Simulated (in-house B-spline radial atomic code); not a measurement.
Inner levels of seaborgium as electrons are removed. A shift is the extra binding of the orbital against the neutral atom ([Rn] 5f14 6d4 7s2). Computed with a radial B-spline atomic code at the basis-set limit: non-relativistic Hartree-Fock, average of the configuration, point nuclei.

For ions that NIST doesn't list, the configuration is carried over from the isoelectronic series.

This level leaves out relativity, spin-orbit splitting included, which matters for heavy ions.

```
  ion           configuration  shift of 2s (eV)  shift of 2p (eV)  shift of 4p (eV)  radius of 2s (bohr)  radius of 2p (bohr)  radius of 4p (bohr)  Σ<r²> (bohr²)  change of density at nucleus (bohr⁻³)
Sg35+           [Xe] 4f14 5d3           1118.41           1118.91           1059.29             0.059308              0.04997              0.29713         7.2309                                 284.52
Sg36+           [Xe] 4f14 5d2           1171.62           1172.35           1106.66             0.059306             0.049968              0.29687         6.8104                                  330.6
Sg37+           [Xe] 4f14 5d1           1225.52            1226.5           1154.53             0.059305             0.049967              0.29659         6.3996                                 377.68
Sg38+               [Xe] 4f14                 ?                 ?                 ?                    ?                    ?                    ?              ?                                      ?
Sg39+  [Kr] 4d10 4f14 5s2 5p5                 ?                 ?                 ?                    ?                    ?                    ?              ?                                      ?
Sg40+  [Kr] 4d10 4f14 5s2 5p4                 ?                 ?                 ?                    ?                    ?                    ?              ?                                      ?
Sg41+  [Kr] 4d10 4f14 5s2 5p3           1448.48           1450.88           1350.94             0.059295             0.049959              0.29585         4.8878                                 584.68
Sg42+  [Kr] 4d10 4f14 5s2 5p2           1505.75           1508.56           1401.08             0.059292             0.049957              0.29559         4.5311                                 639.44
Sg43+  [Kr] 4d10 4f14 5s2 5p1           1563.59           1566.82           1451.61              0.05929             0.049955              0.29531         4.1808                                 695.07
Sg44+      [Kr] 4d10 4f14 5s2              1622           1625.67           1502.53             0.059287             0.049953              0.29503         3.8367                                  751.6
Sg45+      [Kr] 4d10 4f14 5s1           1680.23           1684.72           1554.22             0.059286             0.049951              0.29473         3.5045                                 -307.8
Sg46+          [Kr] 4d10 4f14           1738.98           1744.31           1606.28             0.059285             0.049949              0.29443         3.1779                               -1393.09
Sg47+          [Kr] 4d10 4f13           1837.47           1842.47            1684.2             0.059287              0.04995              0.29317         3.0662                               -1315.03
Sg48+          [Kr] 4d10 4f12           1937.41           1942.06           1762.87             0.059288             0.049951              0.29191         2.9576                               -1235.01
Sg49+          [Kr] 4d10 4f11           2038.78           2043.09           1842.29             0.059289             0.049953              0.29065         2.8521                               -1152.97
Sg50+          [Kr] 4d10 4f10           2141.58           2145.55           1922.47              0.05929             0.049954               0.2894         2.7494                               -1068.95
```

Problem. Fill in the row of Sg38+.

Solution. shift of 2s (eV): 1280.12; shift of 2p (eV): 1281.35; shift of 4p (eV): 1202.89; radius of 2s (bohr): 0.059303; radius of 2p (bohr): 0.049965; radius of 4p (bohr): 0.29631; Σ<r²> (bohr²): 5.998; change of density at nucleus (bohr⁻³): 425.76.

Problem. Fill in the row of Sg39+.

Solution. shift of 2s (eV): 1335.67; shift of 2p (eV): 1337.27; shift of 4p (eV): 1251.84; radius of 2s (bohr): 0.0593; radius of 2p (bohr): 0.049963; radius of 4p (bohr): 0.29637; Σ<r²> (bohr²): 5.6211; change of density at nucleus (bohr⁻³): 477.84.

Problem. Fill in the row of Sg40+.

Solution. shift of 2s (eV): 1391.79; shift of 2p (eV): 1393.79; shift of 4p (eV): 1301.2; radius of 2s (bohr): 0.059298; radius of 2p (bohr): 0.049961; radius of 4p (bohr): 0.29612; Σ<r²> (bohr²): 5.251; change of density at nucleus (bohr⁻³): 530.82.

Time and hardware: 17 timed runs behind this took 0.06 to 0.25 s of wall time each (median 0.1 s), on one thread (processor not recorded).
